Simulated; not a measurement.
Values are calculated unless marked as measured or tabulated.
Charge is removed step by step from the 5s1/2 level of Fm, starting from [Rn] 5f12 7s2. Code: a radial shooting solver on a logarithmic mesh with Libxc functionals. Model: Dirac Kohn-Sham, PBE, spin-unpolarised, spherical densities, finite nucleus; open shells fill j = l - 1/2 first; Fermi nuclear charge, rms radius 5.89 fm (estimated from 0.836 A^(1/3) + 0.57 fm).

removed (e),E - E(0) (eV),eigenvalue (eV),E minus straight line (eV)
0,0.000,-433.15,0.000
0.1,43.400,-434.86,-0.824
0.2,86.973,-436.61,-1.474
0.3,130.72,-438.41,-1.947
0.4,174.66,-440.24,-2.239
0.5,218.77,-442.10,-2.346
0.6,263.08,-444.00,-2.265
0.7,307.57,-445.92,-1.993
0.8,352.26,-447.88,-1.527
0.9,397.15,-449.86,-0.863
1,442.24,-451.88,0.000

Removing the whole electron costs 442.24 eV by Delta-SCF, against 433.15 eV from minus the eigenvalue at the starting occupation. Slater's transition state (half an electron removed) gives 442.10 eV. Integrating minus the eigenvalue over the occupation (Janak's theorem) gives 442.24 eV. The mean slope of the eigenvalue, de/dn, is 18.7 eV per electron.

Time and hardware: 11 timed runs behind this took 0.22 to 0.23 s of wall time each (median 0.23 s), on one thread (processor not recorded).
